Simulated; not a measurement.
Species: the einsteinium ion Es3+. Configuration: [Xe] 4f14 5d10 5f10 6s1.75 6p6 6d0.25 (fractional occupations, a model configuration). Calculated with a radial shooting solver on a logarithmic mesh with Libxc functionals: scalar-relativistic Kohn-Sham, r2SCAN, spin-polarised, spherical densities, finite nucleus; open shells are filled with parallel spins first (spin-orbit coupling, left out, can overturn this in heavy ions); meta-GGA in the generalised Kohn-Sham scheme; Fermi nuclear charge, rms radius 5.85 fm (estimated from 0.836 A^(1/3) + 0.57 fm).

Local quantities along the radius. ELF = 1/(1 + alpha^2) is the electron localisation function; alpha = (tau - tau_W)/tau_unif compares the Pauli kinetic energy density with that of the uniform gas (summed over spins). tau is taken from the large components.

r (bohr)     ELF    alpha
0.0008027  1.000  0.01774
0.0009345  1.000  0.01918
0.001088   1.000  0.02093
0.001266   0.999  0.02306
0.001474   0.999  0.02568
0.00173    0.999  0.02917
0.002014   0.999  0.03341
0.002345   0.998  0.03890
0.00273    0.998  0.04614
0.003178   0.997  0.05588
0.0037     0.995  0.06929
0.004307   0.992  0.08823
0.005014   0.987   0.1157
0.005837   0.976   0.1564
0.006795   0.954   0.2184
0.007911   0.910   0.3140
0.00921    0.825   0.4611
0.01072    0.685   0.6782
0.01248    0.518   0.9640
0.01453    0.389    1.254
0.01692    0.336    1.406
0.01985    0.370    1.306
0.02311    0.477    1.048
0.0269     0.612   0.7964
0.03132    0.712   0.6360
0.03646    0.748   0.5805
0.04245    0.711   0.6372
0.04941    0.590   0.8330
0.05753    0.429    1.155
0.06697    0.349    1.366
0.07796    0.412    1.194
0.09076    0.571   0.8673
0.1057     0.687   0.6754
0.123      0.685   0.6780
0.1432     0.540   0.9224
0.1667     0.349    1.366
0.1941     0.343    1.384
0.2278     0.544   0.9153
0.2651     0.695   0.6631
0.3087     0.700   0.6548
0.3593     0.554   0.8964
0.4183     0.336    1.406
0.487      0.317    1.467
0.5669     0.521   0.9594
0.66       0.643   0.7455
0.7684     0.601   0.8147
0.8945     0.493    1.015
1.041      0.431    1.150
1.212      0.460    1.083
1.411      0.524   0.9525
1.643      0.541   0.9207
1.913      0.470    1.061
2.227      0.311    1.488
2.613      0.126    2.631
3.042      0.033    5.439
3.541      0.006    12.60
4.123      0.001    29.19
4.799      0.000    63.93
5.587      0.000    146.3
6.505      0.000    406.0

On this mesh the ELF has minima near r = 0.017, 0.067, 0.19, 0.49, 1.0 bohr, which separate the shells, and maxima near 0.036 (0.75), 0.11 (0.69), 0.31 (0.70), 0.66 (0.64), 1.6 (0.54).

Self-consistent cycle (total energy in hartree, residual of the potential): 1: -33761.90882, 2e+01; 2: -33790.10086, 1e+01; 3: -33796.13013, 2e+00; 4: -33796.09786, 1e+00; 5: -33796.34606, 4e-01; 6: -33796.42387, 7e-02; 7: -33796.42718, 9e-03; 8: -33796.42717, 4e-03; 9: -33796.42718, 2e-04; 10: -33796.42718, 7e-05; 11: -33796.42718, 2e-05; 12: -33796.42718, 5e-06.

Cost: the calculation behind this took 0.37 s on one thread (processor not recorded).
